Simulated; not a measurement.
Reactions of `[SiH3]OB(Cl)Br`.

Computed with an electronic-structure code on PBE0-D4/def2-TZVP structures; ΔE is electronic, products minus reactants. CCSD(T)/CBS adds triple-zeta CCSD(T) − MP2 to the extrapolated MP2 energy (def2 sets, frozen cores). This one scheme is used for every species. Functionals use def2-TZVPP. Elements past krypton have def2 core potentials. For Br, Ge, Hf, Mg outer-core shells are correlated without core-valence functions, which leaves a few kJ/mol of doubt a bond. Scalar relativity is left out up to krypton. One conformer a species, not always the lowest.

| reaction | CCSD(T)/CBS(def2) (kcal/mol) |
| --- | --- |
| `[SiH3]OB(Cl)Br` + `[F][Hf]([F])([F])[Cl]` → `[SiH3]OB(Cl)Cl` + `[F][Hf]([F])([F])[Br]` | -1.7 |
| `[SiH3]OB(Cl)Br` + `OB(Br)O[SiH3]` → `ClB(Br)Br` + `OB(O[SiH3])O[SiH3]` | ? |
| `[SiH3]OB(Cl)Br` + `NC1[SiH2]S1` → `NB(Cl)Br` + `[SiH3]OC1[SiH2]S1` | 9.2 |
| `[SiH3]OB(Cl)Br` + `[GeH2]` → `[SiH3]OBCl` + `[GeH][Br]` | -16.4 |
| `[SiH3]OB(Cl)Br` + `[MgH][O][SiH3]` → `ClBBr` + `[SiH3][O][Mg][O][SiH3]` | -6.4 |
| `[SiH3]OB(Cl)Br` + `CC1=COC1` → `CB(Cl)O[SiH3]` + `BrC1=COC1` | 21.1 |
| `[SiH3]OB(Cl)Br` + `C=C([SiH3])CF` → `FCB(Cl)O[SiH3]` + `C=C([SiH3])Br` | 22.5 |
| `[SiH3]OB(Cl)Br` + `C[SiH](F)[SiH2]N` → `NB(Br)O[SiH3]` + `C[SiH](F)[SiH2]Cl` | ? |
| `[SiH3]OB(Cl)Br` + `CCB(Cl)Cl` → `CCB(Cl)Br` + `[SiH3]OB(Cl)Cl` | 0.2 |
| `[SiH3]OB(Cl)Br` + `[OH][Mg][SH]` → `[SiH3]OB(S)Cl` + `[OH][Mg][Br]` | ? |

(1) Fill in the missing values. (Best estimate.)

Largest T1 diagnostic: 0.016, for `[F][Hf]([F])([F])[Cl]`.

## Answers

(1) The program gave: `[SiH3]OB(Cl)Br` + `OB(Br)O[SiH3]` → `ClB(Br)Br` + `OB(O[SiH3])O[SiH3]`: +7.2 kcal/mol; `[SiH3]OB(Cl)Br` + `C[SiH](F)[SiH2]N` → `NB(Br)O[SiH3]` + `C[SiH](F)[SiH2]Cl`: -21.8 kcal/mol; `[SiH3]OB(Cl)Br` + `[OH][Mg][SH]` → `[SiH3]OB(S)Cl` + `[OH][Mg][Br]`: -15.4 kcal/mol.

Wall times of runs on species here (3 to 13 atoms): PBE0-D4/def2-TZVPP single point (30 runs), 0.55 to 4.9 s each on 2 to 4 threads, plus one NVIDIA H100 GPU for one of the runs; PBE0-D4/def2-TZVP vibrational analysis (24 runs), 3 s to 3.4 min each on 2 to 4 threads, plus one NVIDIA H100 GPU for one of the runs. They ran on various AMD EPYC, Arm Neoverse and Intel Xeon processors (where recorded). Some hosts and some GPUs were shared, and the program was a development build.
